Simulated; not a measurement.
All-electron atom: Fm in [Rn] 5f13 7s1 (not the ground configuration). Method: scalar-relativistic Kohn-Sham, LDA (Slater exchange, Perdew-Wang correlation), spin-polarised, spherical densities, finite nucleus; open shells are filled with parallel spins first (spin-orbit coupling, left out, can overturn this in heavy ions); Fermi nuclear charge, rms radius 5.89 fm (estimated from 0.836 A^(1/3) + 0.57 fm); computed with a radial shooting solver on a logarithmic mesh with Libxc functionals.

Unscreened Slater integrals over Kohn-Sham orbitals (cm^-1). They are taken over the spin-up orbitals.

F0(5f,5f): 171440
F2(5f,5f): 82099
F4(5f,5f): 52925
F6(5f,5f): 38655
F0(5f,7s): 62314
G3(5f,7s): 3328.0
F0(5f,6p): 135310
F2(5f,6p): 57726
G2(5f,6p): 38499
G4(5f,6p): 27842
F0(5f,6s): 161120
G3(5f,6s): 49324
F0(7s,7s): 48602
F0(7s,6p): 61030
G1(7s,6p): 5727.5
F0(7s,6s): 62257
G0(7s,6s): 1773.3
F0(6p,6p): 120290
F2(6p,6p): 64942
F0(6p,6s): 134210
G1(6p,6s): 79881
F0(6s,6s): 156540

Derived for the open shells (J is the average intra-shell exchange parameter used in DFT+U). 5f: F4/F2 = 0.645, F6/F2 = 0.471, J = (286 F2 + 195 F4 + 250 F6)/6435 = 6754 cm^-1.

Time and hardware: the calculation behind this needed 0.93 s (wall time) on one thread (processor not recorded).
